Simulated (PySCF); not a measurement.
**Structure and specific rotation at 589.3 nm (origin-invariant length gauge)**

Level of theory: PySCF 2.14.0, TDDFT wB97X-D/def2-SVPD circular dichroism and optical rotation, one conformer, gas phase. Geometry: GFN2-xTB.

Each molecule in one low-energy conformer. The parent is CC[C@@H]1[SiH2][SiH2][C@H]1F.

The molecule is flexible and this is one conformer; a measurement averages over conformers.

(1) How does the specific rotation at 589.3 nm (origin-invariant length gauge) change along this series?
- CC[C@@H]1[SiH2][SiH2][C@H]1F (base)
- CC[C@@H]1[SiH2][SiH2][C@@H]1F (diastereomer)

## Answers

(1) 
| molecule | [α]589 (deg dm⁻¹ (g/mL)⁻¹) | S1 (eV) | R(S1), velocity form (10⁻⁴⁰ esu² cm²) |
| --- | --- | --- | --- |
| CC[C@@H]1[SiH2][SiH2][C@H]1F | -51.0 | 6.13 | +3.1 |
| CC[C@@H]1[SiH2][SiH2][C@@H]1F | +52.7 | 6.24 | +18.0 |

The specific rotation at 589.3 nm (origin-invariant length gauge) is lowest for CC[C@@H]1[SiH2][SiH2][C@H]1F and highest for CC[C@@H]1[SiH2][SiH2][C@@H]1F.

Run times: of two timed runs behind this (inputs of 18 atoms), the shorter took 2.4 min of wall time and the longer 2.5 min, on one thread of Arm Neoverse V1. The hosts were shared with other jobs.
